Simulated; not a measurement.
Values are calculated unless marked as measured or tabulated.
Species: the uranium ion U2+. Configuration: [Hg] 5f4 6p5.75 7s0.25 (fractional occupations, a model configuration). Level of theory: scalar-relativistic Kohn-Sham, PBE, spin-unpolarised, spherical densities, finite nucleus; Fermi nuclear charge, rms radius 5.8571 fm (a radial shooting solver on a logarithmic mesh with Libxc functionals).

Radial electron density D(r) = 4 pi r^2 rho(r):

```
   r/bohr * D(r) (the largest magnitude, 179, reaches the edge; | marks zero)
 0.003108 |                        *
 0.004246 |                               *
 0.005847 |                                     *
 0.007988 |                                        *
    0.011 |                                       *
  0.01503 |                                    *
  0.02053 |                                    *
  0.02827 |                                             *
  0.03863 |                                                      *
   0.0532 |                                                   *
  0.07267 |                                           *
   0.1001 |                                                 *
   0.1367 |                                                  *
   0.1868 |                                 *
   0.2572 |                                    *
   0.3514 |                                 *
   0.4839 |               *
   0.6611 |           *
   0.9105 |       *
    1.244 |   *
    1.699 |  *
     2.34 |*
    3.197 *
    4.403 *
    6.015 *
    8.283 *
```

D(r) has 4 maxima, at r = 0.00858, 0.0422, 0.118, 0.292 bohr, and minima at 0.0172, 0.0750, 0.209 bohr, inside which lie 1.83, 10.88, 30.12 electrons.

The calculation behind this needed 0.19 s of wall time on one thread (processor not recorded).
